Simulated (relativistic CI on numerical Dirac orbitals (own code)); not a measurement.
**Ra LXXXVI: sensitivity of the levels to the model**

Base calculation: Dirac-Coulomb-Breit CI, separate exchange-only KLI orbitals for each configuration, QED by a radiative potential, unscaled Slater integrals.

CI space (outside the closed core 1s2): 2s, 2p, 3s, 3p, 3d, 4s, 4p, 4d, 4f, 5s, 5p, 5d, 5f, 5g, 6s, 6p, 6d. Levels of other configurations are missing.

Variants: (1) P86 correlation estimate; (2) non-relativistic limit; (3) one mean potential for all configurations. Shifts of the energy above 2s 2S_1/2, in eV, for the lowest level and the first level of each name with at least 55 % of one term (blank where a level changes its place among those of its configuration and J or its character, or is not in the variant):

```csv
Level,Base,Δ(1),Δ(2),Δ(3)
2s 2S_1/2,0.0,0.0,0.0,0.0
2p 2P°_1/2,263.3,-0.3,-98.7,+0.5
2p 2P°_3/2,3634.8,-0.3,-3470.1,+0.4
3s 2S_1/2,16820.6,+0.8,-2675.2,-0.3
3p 2P°_1/2,16889.5,+0.8,-2698.0,-0.2
3p 2P°_3/2,17897.1,+0.8,-3705.5,-0.2
3d 2D_3/2,17908.6,+1.0,-3697.2,-0.4
3d 2D_5/2,18171.7,+1.0,-3960.3,-0.4
4s 2S_1/2,22530.8,+1.3,-3454.7,-0.4
4p 2P°_1/2,22558.2,+1.3,-3463.0,-0.3
4p 2P°_3/2,22978.9,+1.3,-3883.7,-0.4
4d 2D_3/2,22983.9,+1.4,-3880.5,-0.5
4f 2F°_5/2,23095.8,+1.4,-3991.9,-0.5
4d 2D_5/2,23095.8,+1.4,-3992.4,-0.4
```

At this charge energies of transitions that change n are usually good to better than 1 %, and those within a shell (Δn = 0) to a few per cent.

Ionisation energy from the two ground configurations alone: base 29477.4 eV. The NIST ASD value (theoretical) is 29479.8 eV.

Timing: 4 timed runs behind this needed 0.31 to 1.4 s of wall time each, on one thread (processor not recorded).
